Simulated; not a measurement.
System: C3H6Cl2Si, charge 0, multiplicity 1. 
Geometry from a B3LYP-D3(BJ)/def2-TZVP optimisation:
SMILES: [SiH3]CC=C(Cl)Cl
```xyz
12

Si     2.6699    -0.0707     0.7293
C      1.5428    -0.6103    -0.6976
C      0.3939     0.3238    -0.8611
C     -0.8158     0.1741    -0.3326
Cl    -2.0784     1.3425    -0.5455
Cl    -1.2689    -1.1973     0.6261
H      3.1673     1.3017     0.4749
H      1.9080    -0.0827     1.9971
H      3.8259    -0.9933     0.8334
H      2.1392    -0.6342    -1.6127
H      1.2022    -1.6270    -0.4965
H      0.5602     1.2312    -1.4291
```
Charge 0, spin multiplicity 1.

Wanted: atomisation energy (electronic, to ground-state atoms), in eV. Valence correlation only, unless marked. Open shells are spin-unrestricted. Spin-orbit coupling is left out. No relativistic terms. The coupled-cluster limit lacks core correlation, which all-electron functionals hold. CBS marks a two-point X^-3 extrapolation of the correlation energy; Hartree-Fock from the larger set.

```csv
level,program,atomisation energy (eV)
HF/6-31G*,unnamed code,32.14
BLYP-D3(BJ)/def2-TZVPD,unnamed code + dftd3,44.28
BLYP-D4/def2-TZVPD,unnamed code + dftd4,44.27
revPBE-D4/def2-TZVPD,unnamed code + dftd4,44.59
revPBE/def2-TZVPD,unnamed code,43.56
r2SCAN-D3(BJ)/def2-TZVPD,unnamed code + dftd3,44.77
PBE0/def2-SVP,unnamed code,44.77
```

### Question
Predict the CCSD(T)/CBS(cc-pV(T+d)Z,cc-pV(Q+d)Z) result.

### Answer
44.51 eV, so PBE0/def2-SVP differs from it by 0.26 eV.
